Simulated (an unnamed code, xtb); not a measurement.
Ligand exchange: BH(CH3)2 + CH4S2 → B(CH3)2(SH) + CH4S

Species: BH(CH3)2, singlet; CH4S2 (methyl hydrodisulfide) `CSS`, singlet; B(CH3)2(SH), singlet; CH4S `CS`, singlet. The partners trade H for SH: B–H and S–SH bonds give way to B–SH and S–H.

Shapes, held fixed at every level: PBE0-D4/def2-TZVP. Flexible molecules stand in one conformer, not always the lowest. Programs: unnamed code, xtb 6.7.1, xtb 6.7.1 later snapshot. The zero-point and thermal change to 298 K, harmonic and unscaled (PBE0-D4/def2-TZVP), is +2.3 kJ/mol.

```tsv
level	kind	ΔH(298 K) (kJ/mol)	less CCSD(T)/CBS estimate
GFN1-xTB	semi-empirical	-156.4	-36.5
SPW92/def2-TZVPP	LDA	-120.6	-0.7
PBE-D4/def2-TZVPP	GGA	-113.6	+6.3
r2SCAN0-D4/def2-TZVPP	global hybrid	-120.1	-0.2
wB97X-V/def2-TZVPP	range-separated hybrid	-117.4	+2.5
B2PLYP/def2-TZVPP	double hybrid	-117.5	+2.4
CCSD(T)/def2-SVP	coupled cluster or CI	-152.7	-32.8
CCSD/def2-TZVPP	coupled cluster or CI	-126.0	-6.1
CCSD(T)/CBS estimate	coupled cluster or CI	-119.9	0.0
```

The highest level, CCSD(T)/CBS estimate, gives ΔH(298 K) = -119.9 kJ/mol; the levels span -156.4 to -113.6. The column of differences is taken from that level and isn't an error. No measured value is set beside it here. The CBS estimate extrapolates MP2 from def2-TZVPP and def2-QZVPP and adds CCSD(T) − MP2 in the triple-zeta set, cores frozen.
